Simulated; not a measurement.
Og, 118 electrons, occupied as [Rn] 5f14 6d10 7s2 7p6 (a chosen configuration; the ground configuration is not known).

Calculated with a radial shooting solver on a logarithmic mesh with Libxc functionals: scalar-relativistic Kohn-Sham, LDA (Slater exchange, Perdew-Wang correlation), spin-unpolarised, spherical densities, point nucleus.

Energy parts (hartree):
total: -54465.2360
kinetic: 79085.0635
electron-nucleus: -151663.4627
Hartree: 18847.7287
exchange-correlation: -734.5656

Orbitals (lengths in bohr, moments of r in powers of bohr; <r^-3> diverges for s and p1/2):
| orbital | occ. | eigenvalue (hartree) | <r^-3> | <r^2> | <1/r> |
|---|---|---|---|---|---|
| 1s | 2 | -8301.061 | - | 0.0001119 | 229.5 |
| 2s | 2 | -1741.199 | - | 0.001622 | 53.65 |
| 2p | 6 | -1231.617 | 151500 | 0.001859 | 33.77 |
| 3s | 2 | -472.5535 | - | 0.01077 | 18.50 |
| 3p | 6 | -338.1139 | 40880 | 0.01391 | 13.25 |
| 3d | 10 | -269.5973 | 3265 | 0.01203 | 11.78 |
| 4s | 2 | -139.1754 | - | 0.04816 | 7.965 |
| 4p | 6 | -95.98137 | 12150 | 0.06475 | 6.062 |
| 4d | 10 | -70.00494 | 921.3 | 0.07009 | 5.385 |
| 4f | 14 | -46.98337 | 216.1 | 0.06247 | 5.005 |
| 5s | 2 | -38.61199 | - | 0.1820 | 3.777 |
| 5p | 6 | -24.04245 | 3635 | 0.2565 | 2.940 |
| 5d | 10 | -14.36676 | 248.1 | 0.3243 | 2.519 |
| 6s | 2 | -8.33934 | - | 0.7030 | 1.769 |
| 5f | 14 | -5.68031 | 45.69 | 0.4310 | 2.113 |
| 6p | 6 | -4.11592 | 846.3 | 1.116 | 1.333 |
| 6d | 10 | -1.32780 | 41.46 | 1.915 | 0.9997 |
| 7s | 2 | -1.06120 | - | 3.498 | 0.7378 |
| 7p | 6 | -0.26783 | 94.52 | 8.289 | 0.4690 |

The highest occupied level is 7p at -7.288 eV. The density falls to 0.001 e/bohr^3 at r = 4.78 bohr. Summed over all electrons, <r^2> = 97.46 bohr^2, which gives a Langevin (diamagnetic) susceptibility term of -77.2 x 10^-6 cm^3/mol.

The calculation behind this took 0.2 s (wall time) on one thread (processor not recorded).
